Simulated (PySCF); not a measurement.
**17O chemical shifts**

[PySCF 2.14: geometry from GFN2-xTB; σ from GIAO-PBE0/pcSseg-1; averaged over atoms made equivalent by symmetry, fast rotation or ring inversion; isolated molecule; non-relativistic; one conformer]

Shieldings were converted by a linear fit to measured shifts: 17O: δ = 266.70 − 0.911σ (rms 10.7 ppm, 155 shifts, 12.2 ppm with the 3 outliers that the fit left out vs liquid water, solution or neat liquid). A few per cent of atoms miss by over 2 rms, more outside the fitted compound classes.

Problem. Give the 17O shifts of `C[C@@H](CC(=O)O)O[SiH2]N`, `CN(C)[Si@H](O)OCC=O`, `O=C=C(C=O)[SiH2]Cl`, `C[C@@H](OC=O)O[Si@H](C)N`, `O[SiH](O)[C@@H]1C[Si@@H]1C(F)(F)F`, `C#Cc1oncc1C(=O)O`, `C=CC(=C)[Si@H](P)C(C)=O`, `CN(C)[SiH2]OCC(=O)O`, `CO[C@@H]1CO[Si@@](C)(N)O1`, `CC(C)N[Si](O)(O)C=O`.

Solution. 
| compound | environment | δ (ppm) |
| --- | --- | --- |
| [CH3:1][C@@H:2]([CH2:3][C:4](=[O:5])[OH:6])[O:7][SiH2:8][NH2:9] | O5: carbonyl oxygen | 352.0 |
| [CH3:1][C@@H:2]([CH2:3][C:4](=[O:5])[OH:6])[O:7][SiH2:8][NH2:9] | O6: acid hydroxyl oxygen | 157.7 |
| [CH3:1][C@@H:2]([CH2:3][C:4](=[O:5])[OH:6])[O:7][SiH2:8][NH2:9] | O7: oxygen bonded to C, Si | 21.4 |
| [CH3:1][N:2]([CH3:3])[Si@H:4]([OH:5])[O:6][CH2:7][CH:8]=[O:9] | O9: aldehyde oxygen | 601.6 |
| [CH3:1][N:2]([CH3:3])[Si@H:4]([OH:5])[O:6][CH2:7][CH:8]=[O:9] | O5: oxygen bonded to Si, H | 3.6 |
| [CH3:1][N:2]([CH3:3])[Si@H:4]([OH:5])[O:6][CH2:7][CH:8]=[O:9] | O6: oxygen bonded to C, Si | 2.4 |
| [O:1]=[C:2]=[C:3]([CH:4]=[O:5])[SiH2:6][Cl:7] | O5: aldehyde oxygen | 546.5 |
| [O:1]=[C:2]=[C:3]([CH:4]=[O:5])[SiH2:6][Cl:7] | O1: carbonyl oxygen | 288.4 |
| [CH3:1][C@@H:2]([O:3][CH:4]=[O:5])[O:6][Si@H:7]([CH3:8])[NH2:9] | O5: ester carbonyl oxygen | 352.5 |
| [CH3:1][C@@H:2]([O:3][CH:4]=[O:5])[O:6][Si@H:7]([CH3:8])[NH2:9] | O3: ester alkoxy oxygen | 209.2 |
| [CH3:1][C@@H:2]([O:3][CH:4]=[O:5])[O:6][Si@H:7]([CH3:8])[NH2:9] | O6: oxygen bonded to C, Si | 46.1 |
| [OH:1][SiH:2]([OH:3])[C@@H:4]1[CH2:5][Si@@H:6]1[C:7]([F:8])([F:9])[F:10] | O3: oxygen bonded to Si, H | 12.2 |
| [OH:1][SiH:2]([OH:3])[C@@H:4]1[CH2:5][Si@@H:6]1[C:7]([F:8])([F:9])[F:10] | O1: oxygen bonded to Si, H | -1.1 |
| [CH:1]#[C:2][c:3]1[o:4][n:5][cH:6][c:7]1[C:8](=[O:9])[OH:10] | O9: carbonyl oxygen | 352.0 |
| [CH:1]#[C:2][c:3]1[o:4][n:5][cH:6][c:7]1[C:8](=[O:9])[OH:10] | O4: aromatic ring oxygen | 344.4 |
| [CH:1]#[C:2][c:3]1[o:4][n:5][cH:6][c:7]1[C:8](=[O:9])[OH:10] | O10: acid hydroxyl oxygen | 148.8 |
| C=CC(=C)[Si@H](P)C(C)=O | carbonyl oxygen | 720.4 |
| [CH3:1][N:2]([CH3:3])[SiH2:4][O:5][CH2:6][C:7](=[O:8])[OH:9] | O8: carbonyl oxygen | 356.8 |
| [CH3:1][N:2]([CH3:3])[SiH2:4][O:5][CH2:6][C:7](=[O:8])[OH:9] | O9: acid hydroxyl oxygen | 140.7 |
| [CH3:1][N:2]([CH3:3])[SiH2:4][O:5][CH2:6][C:7](=[O:8])[OH:9] | O5: oxygen bonded to C, Si | -28.1 |
| [CH3:1][O:2][C@@H:3]1[CH2:4][O:5][Si@@:6]([CH3:7])([NH2:8])[O:9]1 | O9: oxygen bonded to C, Si, in a 5-membered ring | 55.7 |
| [CH3:1][O:2][C@@H:3]1[CH2:4][O:5][Si@@:6]([CH3:7])([NH2:8])[O:9]1 | O2: ether oxygen | 39.6 |
| [CH3:1][O:2][C@@H:3]1[CH2:4][O:5][Si@@:6]([CH3:7])([NH2:8])[O:9]1 | O5: oxygen bonded to C, Si, in a 5-membered ring | -0.7 |
| [CH3:1][CH:2]([CH3:3])[NH:4][Si:5]([OH:6])([OH:7])[CH:8]=[O:9] | O9: carbonyl oxygen | 801.7 |
| [CH3:1][CH:2]([CH3:3])[NH:4][Si:5]([OH:6])([OH:7])[CH:8]=[O:9] | O6/7: oxygen bonded to Si, H (×2) | -3.3 |

In solution the two oxygens of a carboxylic acid give one averaged line by proton exchange, and hydrogen bonding shields acid and N–H amide carbonyl oxygens by tens of ppm; neither is in these numbers.

Run times: 10 timed runs behind this (PBE0/pcSseg-1 NMR shielding; inputs of 10 to 20 atoms) took 24 s to 1.7 min of wall time each (median 69 s), on one thread of various Arm Neoverse processors. The hosts were shared with other jobs, which can slow a run.
